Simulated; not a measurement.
Pu4+, 90 electrons, occupied as [Hg] 5f4 6p5.75 7p0.25 (fractional occupations, a model configuration).

Calculated with a radial shooting solver on a logarithmic mesh with Libxc functionals: non-relativistic Kohn-Sham, LDA (Slater exchange, Perdew-Zunger correlation), spin-polarised, spherical densities, point nucleus; open shells are filled with parallel spins first (spin-orbit coupling, left out, can overturn this in heavy ions); relativity is left out, which matters for an element this heavy.

Energy parts (eV):
total: -734686.84
kinetic: 734490.74
electron-nucleus: -1739265.17
Hartree: 282032.64
exchange-correlation: -11945.05

Orbitals (lengths in bohr, moments of r in powers of bohr):
| orbital | occ. | eigenvalue (eV) | <r^2> |
|---|---|---|---|
| 1s up | 1 | -105029.6 | 0.0003459 |
| 1s down | 1 | -105029.6 | 0.0003459 |
| 2s up | 1 | -18333.07 | 0.005302 |
| 2s down | 1 | -18333.00 | 0.005302 |
| 2p up | 3 | -17755.83 | 0.003889 |
| 2p down | 3 | -17755.78 | 0.003889 |
| 3s up | 1 | -4684.704 | 0.03185 |
| 3s down | 1 | -4684.077 | 0.03185 |
| 3p up | 3 | -4400.142 | 0.02901 |
| 3p down | 3 | -4399.557 | 0.02901 |
| 3d up | 5 | -3866.774 | 0.02190 |
| 3d down | 5 | -3866.323 | 0.02190 |
| 4s up | 1 | -1225.727 | 0.1423 |
| 4s down | 1 | -1225.370 | 0.1423 |
| 4p up | 3 | -1093.424 | 0.1425 |
| 4p down | 3 | -1093.052 | 0.1424 |
| 4d up | 5 | -846.0267 | 0.1406 |
| 4d down | 5 | -845.6136 | 0.1405 |
| 4f up | 7 | -502.3502 | 0.1307 |
| 4f down | 7 | -501.7879 | 0.1306 |
| 5s up | 1 | -301.9420 | 0.5927 |
| 5s down | 1 | -299.7232 | 0.5910 |
| 5p up | 3 | -249.9065 | 0.6438 |
| 5p down | 3 | -247.5936 | 0.6419 |
| 5d up | 5 | -158.4180 | 0.7921 |
| 5d down | 5 | -155.9328 | 0.7902 |
| 6s up | 1 | -76.1565 | 2.723 |
| 6s down | 1 | -74.3614 | 2.769 |
| 6p up | 3 | -60.4379 | 3.289 |
| 6p down | 2.75 | -58.9207 | 3.358 |
| 5f up | 4 | -53.3576 | 1.501 |
| 5f down | 0 | -50.8804 | 1.533 |
| 7p up | 0.25 | -24.3387 | 14.43 |
| 7p down | 0 | -23.7311 | 14.69 |

The highest occupied level is 7p up at -24.339 eV. The configuration is held as typed, so some empty levels lie below it. Virial ratio -V/T = 2.00027. The density falls to 0.001 e/bohr^3 at r = 3.66 bohr. The spin density at the nucleus is -0.475 e/bohr^3 (1s -0.028, 2s -0.289, 3s -0.461, 4s -0.134, 5s -2.353, 6s 2.792). Spin moment in Bohr magnetons: 4.5. The electron density at the nucleus is 5.992e+05 e/bohr^3. Summed over all electrons, <r^2> = 52.02 bohr^2, which gives a Langevin (diamagnetic) susceptibility term of -41.2 x 10^-6 cm^3/mol.

The run behind this needed 0.25 s (wall time) on one thread (processor not recorded).
